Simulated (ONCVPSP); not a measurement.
## LDA (Perdew-Wang 92) ONCV dataset for Pu, scalar-relativistic all-electron reference.

- Element: Pu
- Generator: ONCVPSP 4.0.1
- Type: optimised norm-conserving Vanderbilt (ONCV)
- Functional: LDA (Perdew-Wang 92)
- Relativity: scalar-relativistic
- Frozen core: [Xe] 4f14 5d10
- Valence charge: 16
- Reference configuration: 5f6 6s2 6p6 7s2
- Partial waves: 6s+7s: rc 2.50 bohr, ncon 5, nbas 8, qcut 5.2 1/bohr, 2 projectors; 6p: rc 2.15 bohr, ncon 4, nbas 7, qcut 5.7 1/bohr, 1 projector; d scattering state at 0.19 Ha: rc 2.40 bohr, ncon 4, nbas 7, qcut 4.6 1/bohr, 2 projectors, debl 3.3 Ha; 5f: rc 1.90 bohr, ncon 3, nbas 8, qcut 7.9 1/bohr, 1 projector
- Local potential: polynomial inside 1.50 bohr (lpopt 5, dvloc0 1 Ha)
- Core correction: Teter function, fcfact 2.5, rcfact 1.5

In the d channel the program set the typed energies aside and used 0.050, 3.350 Ha.

All-electron outer shells of the reference configuration (LDA (PZ), scalar-relativistic, ld1.x):

```
shell  level (eV)  outermost node (bohr)  outermost maximum (bohr)
   6s      -49.25                   0.75                      1.29
   6p      -22.54                   0.85                      1.56
   7s       -4.04                   1.69                      3.43
   5f       -2.13                   0.42                      0.99
```

Does the generator finish with these settings?

Yes, a potential is produced and its reference levels are reproduced.

Estimate the cutoffs (Ha) at which the residual kinetic energy of the hardest occupied pseudo-wave falls to 1 and 0.1 mHa per electron.

27 Ha and 31 Ha.

Does the potential have ghost states?

No bound ghost flagged; GHOST(+) flagged for s at 18.4 eV, p at 30.8 eV.

Which valence shell sets the plane-wave cutoff?

5f: 27 Ha for 1 mHa per electron, against 12 Ha for 6p.

Its largest configuration-test error is +109 meV (5f5 6s2 6p6 6d1 7s2). 1 of 4 tests not solved or not reliable.

Run time: the ONCVPSP run behind this took 7.5 s (wall time) on one thread (processor not recorded).
